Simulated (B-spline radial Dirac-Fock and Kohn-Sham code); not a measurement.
## Binding energies of Fr⁸³⁺

System: francium as Fr⁸³⁺, [He] 2s2; nuclear rms radius 5.6951 fm (A = 223).

Input of the calculation (task.json; shells as n, l, electrons):

```json
{"items": [{
  "Z": 87,
  "q": 83,
  "cfg": [[1, 0, 2], [2, 0, 2]],
  "A": 223,
  "rrms": 5.6951,
  "do": ["binding"]
}]}
```

Launch: `python xray_run.py task.json out`

These are calculated numbers from an atomic code on a B-spline grid; the model is multi-electron Dirac-Fock with separately optimised hole states, Breit and Lamb-shift corrections added in first order. Correlation and solid-state effects are left out. Energies are counted from the vacuum level.

All terms are in eV, carry their sign (relaxation lowers the binding energy) and add up to the binding energy; ⟨r⟩ is the mean radius of the orbital in the initial state.

```tsv
subshell	−ε (Koopmans)	relaxation	Gaunt	retardation	self-energy	vacuum polarisation	binding energy	⟨r⟩ (bohr)
K	113164.9	-6.81	-302.83	3.39	-276.90	63.77	112645.5	0.015
L1	28330.5	-0.41	-37.94	3.41	-47.59	10.39	28258.4	0.059
```

For the deepest level, K (1s), the Breit terms make up -0.266 % of the binding energy, QED -0.189 % and orbital relaxation -0.006 %.

Going to the tabulated ground configuration of the next ion removes an electron from L1 (2s), computed at 28258.4 eV. NIST lists 28260 ± 190 eV as the ionisation energy of this species (theoretical), +1.59 eV from the computed value, within the stated uncertainty.
